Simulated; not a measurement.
All-electron atom: Bk III in [Rn] 5f8 7f1 (not the ground configuration). All-electron calculation, scalar-relativistic Kohn-Sham, PBE, spin-polarised, spherical densities, finite nucleus; open shells are filled with parallel spins first (spin-orbit coupling, left out, can overturn this in heavy ions); Fermi nuclear charge, rms radius 5.82 fm (estimated from 0.836 A^(1/3) + 0.57 fm). Program: a radial shooting solver on a logarithmic mesh with Libxc functionals.

Radial electron density D(r) = 4 pi r^2 rho(r):

```
   r/bohr * D(r) (the largest magnitude, 188, reaches the edge; | marks zero)
0.0005179 |   *
0.0007364 |     *
 0.001039 |        *
 0.001477 |             *
 0.002083 |                   *
 0.002962 |                          *
 0.004212 |                                  *
 0.005942 |                                       *
 0.008448 |                                        *
  0.01201 |                                     *
  0.01695 |                                   *
  0.02409 |                                           *
  0.03399 |                                                      *
  0.04833 |                                                    *
  0.06872 |                                            *
  0.09693 |                                                    *
   0.1378 |                                               *
    0.196 |                                  *
   0.2764 |                                       *
   0.3931 |                      *
   0.5544 |             *
   0.7884 |          *
    1.121 |     *
    1.581 |  *
    2.248 |*
    3.172 *
     4.51 *
    6.412 *
    9.045 *
    12.86 *
    18.29 *
```

D(r) has 5 maxima, at r = 0.00768, 0.0393, 0.110, 0.268, 10.5 bohr, and minima at 0.0159, 0.0693, 0.193 bohr, inside which lie 1.83, 10.78, 30.21 electrons.

Cost: the run behind this took 0.51 s (wall time) on one thread (processor not recorded).
